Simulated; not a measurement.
Species: C18Li (charge +1) with the pieces (SMILES) c1c#cc#cc#cc#cc#cc#cc#cc#cc#1 (charge 1, multiplicity 1), formula C$_{18}$Li.

Q: How many basis functions does frozen-core CCSD(T)/def2-SVP // B3LYP-D3(BJ)/def2-SVP use, how many core orbitals are frozen, and how many electrons are correlated?

A: 261 basis functions and 18 frozen orbitals, which leaves 74 correlated electrons. Core time is of the order of hours.
